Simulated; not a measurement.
Consider the redistribution: `C[SiH2][Al]1[CH2][SiH2]1` + `[SH][GeH2][Cl]` → `[Cl][Al]1[CH2][SiH2]1` + `C[SiH2][GeH2][SH]`.

Computed with an electronic-structure code on PBE0-D4/def2-TZVP structures; ΔE is electronic, products minus reactants. CBS: MP2 limit from def2 TZ/QZ plus the TZ coupled-cluster correction, frozen cores. Functionals use def2-TZVPP. For Ge outer-core shells are correlated without core-valence functions, which leaves a few kJ/mol of doubt a bond. Scalar relativity is left out up to krypton. One conformer a species, not always the lowest.

```
             level  ΔE (kJ/mol)
           ωB97M-V        -96.0
SCS-MP2/def2-TZVPP        -94.6
SCS-MP2/def2-QZVPP        -96.3
      HF/CBS(def2)        -87.4
```

Q: What does CCSD(T)/CBS give? (Best estimate.)

A: Computed: -96.2 kJ/mol. The listed levels differ from it by 0.2, 1.6, -0.1, 8.8 kJ/mol.

Largest T1 diagnostic among the species: 0.013.

The D4 term adds −3.7 kJ/mol with B3LYP and −2.2 kJ/mol with PBE0; it sums over pairs of atoms, weighted by their polarisabilities, and B3LYP, whose exchange is more repulsive, gets the larger term. In def2-TZVPP, CCSD(T) changes the Hartree–Fock value by −4.0 kJ/mol (the triples alone add +0.4 kJ/mol) and MP2 changes it by −9.9 kJ/mol.

B3LYP here is the variant with VWN-RPA as its local correlation; programs differ in this.

CCSD(T)/CBS has its own doubt, a few kJ/mol and more with outer-core shells, so smaller differences from it don't rank the levels.

Wall times of runs on species here (6 to 14 atoms): PBE0-D4/def2-TZVPP single point (4 runs), 2.8 to 7 s each; wB97M-V/def2-TZVPP single point (4 runs), 8.5 to 22 s each; PBE0-D4/def2-TZVP relaxation (4 runs), 17 to 63 s each; CCSD(T)/def2-TZVPP single point (4 runs), 35 s to 15 min each. They ran on 2 to 4 threads of Arm Neoverse V1 (where recorded). Some hosts were shared, and the program was a development build.
